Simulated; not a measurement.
All-electron atom: Am+ in [Rn] 5f6.5 7s1.5 (fractional occupations, a model configuration). All-electron calculation, scalar-relativistic Kohn-Sham, BLYP, spin-polarised, spherical densities, finite nucleus; open shells are filled with parallel spins first (spin-orbit coupling, left out, can overturn this in heavy ions); Fermi nuclear charge, rms radius 5.9048 fm. Program: a radial shooting solver on a logarithmic mesh with Libxc functionals.

Normalised radial functions P(r) = r R(r), r in bohr:

```
   r/bohr * 7s down (the largest magnitude, 0.608, reaches the edge; | marks zero)
 0.003027                             | *
 0.003552                             | *
 0.004168                             | *
 0.004891                             | *
  0.00574                             | *
 0.006736                             | *
 0.007905                             | *
 0.009203                             |*
   0.0108                             |*
  0.01267                             |*
  0.01487                             *
  0.01745                            *|
  0.02048                           * |
  0.02403                           * |
  0.02798                          *  |
  0.03283                          *  |
  0.03853                          *  |
  0.04522                           * |
  0.05306                            *|
  0.06227                             *
  0.07307                             | *
  0.08507                             |   *
  0.09983                             |   *
   0.1172                             |   *
   0.1375                             | *
   0.1613                            *|
   0.1893                         *   |
   0.2222                       *     |
   0.2587                       *     |
   0.3035                          *  |
   0.3562                             | *
    0.418                             |     *
   0.4905                             |       *
   0.5756                             |      *
   0.6755                             | *
   0.7864                         *   |
   0.9229                   *         |
    1.083                *            |
    1.271                  *          |
    1.491                       *     |
     1.75                             |  *
    2.054                             |            *
    2.391                             |                   *
    2.806                             |                         *
    3.293                             |                          *
    3.864                             |                        *
    4.535                             |                   *
    5.321                             |              *
    6.245                             |        *
     7.27                             |    *
    8.531                             | *
    10.01                             |*
    11.75                             *
```

7s down: eigenvalue -9.260 eV, 6 radial nodes at r = 0.0145, 0.0601, 0.154, 0.337, 0.712, 1.66 bohr, <r> = 3.69 bohr, 90 % of the charge inside 5.34 bohr.

Cost: the run behind this took 0.51 s of wall time on one thread (processor not recorded).
